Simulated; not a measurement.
**Molecular dynamics of H$_{2}$CO$_{2}$**

Input file:

```yaml
crystal:
  lattice:
    - [7.230427, 0.0, 0.0]
    - [0.0, 7.230427, 0.0]
    - [0.0, 0.0, 7.230427]
  atoms:
    - { symbol: O, position: [0.4184985, 0.56265315, 0.81175818] }
    - { symbol: C, position: [0.36015765, 0.48353297, 0.66104311] }
    - { symbol: O, position: [0.28814488, 0.33037117, 0.65226017] }
    - { symbol: H, position: [0.38202465, 0.4907805, 0.92426321] }
    - { symbol: H, position: [0.38248028, 0.57034045, 0.53811635] }
    - { symbol: O, position: [0.02816899, 1.03436762, 0.93106048] }
    - { symbol: C, position: [0.08820805, 0.86354326, 0.96708385] }
    - { symbol: O, position: [0.00227608, 0.72433619, 0.93565906] }
    - { symbol: H, position: [-0.10264972, 1.03093058, 0.88657518] }
    - { symbol: H, position: [0.22750803, 0.86670349, 1.02795094] }
    - { symbol: O, position: [0.92122434, 0.25421972, 0.59161573] }
    - { symbol: C, position: [0.79415943, 0.37547811, 0.54331081] }
    - { symbol: O, position: [0.81711578, 0.53817396, 0.51314089] }
    - { symbol: H, position: [1.04477749, 0.30984642, 0.60054137] }
    - { symbol: H, position: [0.6585259, 0.30626776, 0.53430131] }
    - { symbol: O, position: [0.5041211, 0.98998902, 0.19380515] }
    - { symbol: C, position: [0.65522575, 0.90546699, 0.26115229] }
    - { symbol: O, position: [0.80166728, 0.98010562, 0.28701801] }
    - { symbol: H, position: [0.53904667, 1.11526151, 0.15993347] }
    - { symbol: H, position: [0.6266325, 0.7587528, 0.28941212] }
    - { symbol: O, position: [0.01377212, 0.33162808, 0.16029557] }
    - { symbol: C, position: [0.14580126, 0.45181638, 0.18659482] }
    - { symbol: O, position: [0.30603392, 0.43674421, 0.13345594] }
    - { symbol: H, position: [0.05180396, 0.22581723, 0.08291746] }
    - { symbol: H, position: [0.09575239, 0.56906904, 0.26878577] }
    - { symbol: O, position: [0.44837697, 0.96629543, 0.63960328] }
    - { symbol: C, position: [0.6079301, 0.94690651, 0.7267561] }
    - { symbol: O, position: [0.66898227, 1.05844453, 0.83715236] }
    - { symbol: H, position: [0.39021031, 1.08500292, 0.67246414] }
    - { symbol: H, position: [0.68076708, 0.8194534, 0.68830806] }
basis:
  ecutwfc: 500.0
kpoints:
  mp_grid: { grid: [1, 1, 1] }
hamiltonian:
  xc: r2scan
scf:
  occupations: { method: fermi_dirac, width: 0.02 }
  lower_state_search: "off"
md:
  timestep: 0.5
  n_steps: 40
  ensemble: nvt_langevin
  temperature: 350.0
  initial_velocities: maxwell_boltzmann
  seed: 573061
  friction: 0.02
```

Run as:

```bash
$ dft run input.yaml --threads 1 --pin off --max-ram 3072MiB --backend cpu --events-out ev --progress --plain --runs-dir out
```

It starts from a partly relaxed structure (largest force component 0.16 eV/Å).

Output, in part (one step line in 2):

```
md step     0: t =     0.00 fs  T =   338.3 K  F+E_penalty+E_count = -8519.15184228 eV  E_kin = 1.311989 eV  (9 SCF iters)
md step     2: t =     1.00 fs  T =   328.7 K  F+E_penalty+E_count = -8519.06700752 eV  E_kin = 1.274520 eV  (9 SCF iters)
md step     4: t =     2.00 fs  T =   282.6 K  F+E_penalty+E_count = -8518.87556339 eV  E_kin = 1.095682 eV  (9 SCF iters)
md step     6: t =     3.00 fs  T =   242.2 K  F+E_penalty+E_count = -8518.71415369 eV  E_kin = 0.939127 eV  (6 SCF iters)
md step     8: t =     4.00 fs  T =   213.6 K  F+E_penalty+E_count = -8518.65402469 eV  E_kin = 0.828264 eV  (6 SCF iters)
md step    10: t =     5.00 fs  T =   210.9 K  F+E_penalty+E_count = -8518.61349665 eV  E_kin = 0.817820 eV  (8 SCF iters)
md step    12: t =     6.00 fs  T =   192.6 K  F+E_penalty+E_count = -8518.54340187 eV  E_kin = 0.746792 eV  (6 SCF iters)
md step    14: t =     7.00 fs  T =   182.0 K  F+E_penalty+E_count = -8518.45516203 eV  E_kin = 0.705716 eV  (6 SCF iters)
md step    16: t =     8.00 fs  T =   183.0 K  F+E_penalty+E_count = -8518.39793178 eV  E_kin = 0.709791 eV  (6 SCF iters)
md step    18: t =     9.00 fs  T =   198.7 K  F+E_penalty+E_count = -8518.41402271 eV  E_kin = 0.770437 eV  (6 SCF iters)
md step    20: t =    10.00 fs  T =   236.7 K  F+E_penalty+E_count = -8518.47372782 eV  E_kin = 0.917695 eV  (8 SCF iters)
md step    22: t =    11.00 fs  T =   245.5 K  F+E_penalty+E_count = -8518.53360302 eV  E_kin = 0.952158 eV  (6 SCF iters)
md step    24: t =    12.00 fs  T =   256.2 K  F+E_penalty+E_count = -8518.54241062 eV  E_kin = 0.993556 eV  (6 SCF iters)
md step    26: t =    13.00 fs  T =   272.5 K  F+E_penalty+E_count = -8518.48365910 eV  E_kin = 1.056876 eV  (6 SCF iters)
md step    28: t =    14.00 fs  T =   246.1 K  F+E_penalty+E_count = -8518.43380746 eV  E_kin = 0.954208 eV  (6 SCF iters)
md step    30: t =    15.00 fs  T =   233.3 K  F+E_penalty+E_count = -8518.46767197 eV  E_kin = 0.904632 eV  (8 SCF iters)
md step    32: t =    16.00 fs  T =   241.3 K  F+E_penalty+E_count = -8518.54964500 eV  E_kin = 0.935791 eV  (6 SCF iters)
md step    34: t =    17.00 fs  T =   241.5 K  F+E_penalty+E_count = -8518.58175836 eV  E_kin = 0.936670 eV  (6 SCF iters)
md step    36: t =    18.00 fs  T =   238.3 K  F+E_penalty+E_count = -8518.53310721 eV  E_kin = 0.924191 eV  (6 SCF iters)
md step    38: t =    19.00 fs  T =   237.6 K  F+E_penalty+E_count = -8518.47966012 eV  E_kin = 0.921250 eV  (6 SCF iters)
md step    40: t =    20.00 fs  T =   232.5 K  F+E_penalty+E_count = -8518.50778295 eV  E_kin = 0.901478 eV  (8 SCF iters)
```

The run went to its last step. The mean temperature of the second half is 30 % below the set value. A run of 0.02 ps of so small a system gives no equilibrium averages. Limits of this set-up: coarse k mesh.

Mean squared displacements from the first frame to the last, about the centre of mass: O 0.01 Å², C 0.01 Å², H 0.04 Å².

Last frame:

```xyz
30
Lattice="7.2304 0.0000 0.0000 0.0000 7.2304 0.0000 0.0000 0.0000 7.2304" Properties=species:S:1:pos:R:3
O 3.010 4.121 5.793
C 2.723 3.502 4.684
O 2.129 2.428 4.625
H 2.761 3.633 6.625
H 2.922 4.073 3.811
O 0.103 7.444 6.714
C 0.549 6.203 7.050
O -0.004 5.179 6.813
H -0.826 7.457 6.380
H 1.565 6.150 7.521
O 6.736 1.837 4.280
C 5.812 2.755 4.056
O 5.834 3.913 3.714
H 7.645 2.218 4.434
H 4.811 2.234 4.082
O 3.715 7.067 1.314
C 4.740 6.543 1.981
O 5.761 7.122 2.174
H 4.014 7.905 1.005
H 4.556 5.528 2.272
O 0.113 2.467 1.164
C 1.114 3.258 1.383
O 2.228 3.144 0.917
H 0.327 1.744 0.569
H 0.806 4.065 2.142
O 3.207 6.881 4.651
C 4.400 6.865 5.189
O 4.857 7.702 5.964
H 2.621 7.673 4.828
H 5.024 5.987 4.828
```

Run time: 10 min on 1 thread of Intel(R) Xeon(R) Platinum 8488C (Sapphire Rapids) (shared host), peak memory 1.1 GiB.
